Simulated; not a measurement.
Species: Ra. Configuration: [Rn] 6d0.5 7s1.5 (fractional occupations, a model configuration). All-electron calculation, scalar-relativistic Kohn-Sham, PBE, spin-unpolarised, spherical densities, finite nucleus; Fermi nuclear charge, rms radius 5.7211 fm. Program: a radial shooting solver on a logarithmic mesh with Libxc functionals.

X-ray form factor f0, the Fourier transform of the density (f0(0) = 88):

sin(theta)/lambda (1/angstrom)  f0 (electrons)
0.05                                    86.188
0.1                                     82.318
0.15                                    78.025
0.2                                     73.711
0.25                                    69.549
0.3                                     65.676
0.4                                     58.870
0.5                                     53.028
0.6                                     47.911
0.8                                     39.605
1                                       33.346
1.25                                    27.256
1.5                                     22.499
2                                       16.529

Cost: the calculation behind this took 0.14 s on one thread (processor not recorded).
